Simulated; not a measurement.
`CCP(C)C` + `[OH][Sb]([F])[F]` → `C[O][Sb]([F])[F]` + `CP(C)C` at 298.15 K and 1 bar (substitution at a C–C bond).

Calculated with an electronic-structure code (gas phase, PBE0-D4/def2-TZVP geometries, no zero-point term in ΔE). CCSD(T)/CBS adds triple-zeta CCSD(T) − MP2 to the extrapolated MP2 energy (def2 sets, frozen cores). def2 core potentials past Kr. For Sb outer-core shells are correlated without core-valence functions, which leaves a few kJ/mol of doubt a bond. Each species was taken in one conformer, which may not be the lowest.

```
           species  CCSD(T)/CBS energy (Eh)  H − E (kJ/mol)  S (J/(mol·K))
         `CCP(C)C`               -499.78532           394.5          356.7
`[OH][Sb]([F])[F]`               -515.46935            61.7          320.3
`C[O][Sb]([F])[F]`               -554.71002           141.1          362.5
          `CP(C)C`               -460.52592           315.3          315.5
```

H − E and S are ideal-gas, rigid-rotor, harmonic terms from PBE0-D4/def2-TZVP, for one conformer and one mirror image of each species. 1 Eh = 2625.50 kJ/mol, R = 8.31446 J/(mol·K).

Q: By hand: ΔE, ΔH, ΔS and ΔG.

A: ΔE = (-554.71002) + (-460.52592) − (-499.78532) − (-515.46935) = 0.01873 Eh = 49.2 kJ/mol. Δ(H − E) = 141.1 + 315.3 − 394.5 − 61.7 = 0.2, so ΔH = 49.4 kJ/mol. ΔS = 362.5 + 315.5 − 356.7 − 320.3 = 1.0 J/(mol·K). ΔG = 49.4 − 298.15 × (1.0)/1000 = 49.1 kJ/mol.

Q: By hand: the equilibrium constant, and the temperature at which ΔG would vanish if ΔH and ΔS stayed fixed.

A: log₁₀ K = −ΔG/(RT ln 10) = -8.6. ΔG = 0 at ΔH/ΔS = 49400 K, far beyond where these terms or the molecules hold.

The number of gas molecules stays the same, so ΔS is small and ΔH decides. A doubt of 5 kJ/mol in ΔE shifts log₁₀ K by 0.9 here. Other conformers and mirror images would add mixing entropy, several J/(mol·K) or more a flexible species. Modes under 60 cm⁻¹, often nearly free rotors, make the harmonic entropy too high. These are equilibria of isolated gas molecules and say nothing of rates. Largest T1 diagnostic: 0.015 (customary marks: 0.02 for closed shells, 0.045 for open ones).

Wall times of runs on species here (5 to 16 atoms): PBE0-D4/def2-TZVP relaxation (4 runs), 16 to 25 s each; PBE0-D4/def2-TZVP vibrational analysis (4 runs), 49 s to 4.2 min each. They ran on 2 to 4 threads of various AMD EPYC and Arm Neoverse processors. The hosts were shared, and the program was a development build.
